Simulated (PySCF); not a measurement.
# Electric field gradients of Au(pzH)(SiH3) (SMILES [SiH3][Au]<-[n]1ccc[nH]1)

Cartesian coordinates in Å; atom numbers follow the order of the lines, from 1:
```xyz
14

Au    0.070    0.021   -1.512
N     0.104    0.022    0.685
C     1.069    0.305    1.555
C     0.598    0.164    2.872
C    -0.721   -0.227    2.733
N    -0.965   -0.297    1.411
H     2.053    0.599    1.196
H     1.145    0.323    3.797
H    -1.490   -0.457    3.468
H    -1.825   -0.553    0.941
Si   -0.001    0.014   -3.837
H     1.319    0.373   -4.460
H    -0.998    0.992   -4.394
H    -0.376   -1.324   -4.411
```

Method: field gradients with picture change at PBE0/pcSseg-1 (x2c-TZVPall-2c with s functions decontracted on Au), 2c X2C, spin–orbit coupling included (SNSO), gas phase, finite nuclei, PBE0-D3(BJ)/def2-SVP geometry; PySCF 2.14 with density-fitted X2C routines.

Quadrupole moments (barn): 197Au 0.547, 14N 0.02044. Density functionals give field gradients at transition metals only roughly, most of all for d10 centres.

Question: Give Vzz, the asymmetry η and eQq/h.

Answer: 
| nucleus | atoms | Vzz (au) | η | eQq/h (MHz) |
| --- | --- | --- | --- | --- |
| 197Au | Au1 | -5.385 | 0.13 | -692.2 |
| 14N | N2 | 0.758 | 0.69 | 3.64 |
| 14N | N6 | -0.722 | 0.61 | -3.47 |

Question: Where would the pure NQR of 197Au at Au1 lie?

Answer: I = 3/2: ν = ½|eQq/h|(1 + η²/3)^½ = 347 MHz, an estimate for the free molecule; solids mostly lie some per cent lower.

Question: What do the heavy atoms' gradients become without picture change?

Answer: 
| atoms | with picture change | without |
| --- | --- | --- |
| Au1 | -5.385 | -7.605 |

Vzz in au. Without picture change the untransformed operator acts on decoupled orbitals, whose amplitude near the nucleus is too large.

The PySCF run behind this (14 atoms in its input) needed 3.9 min on one thread of AMD EPYC 9R45, with a peak memory of 2 GiB. The host was shared with other jobs.
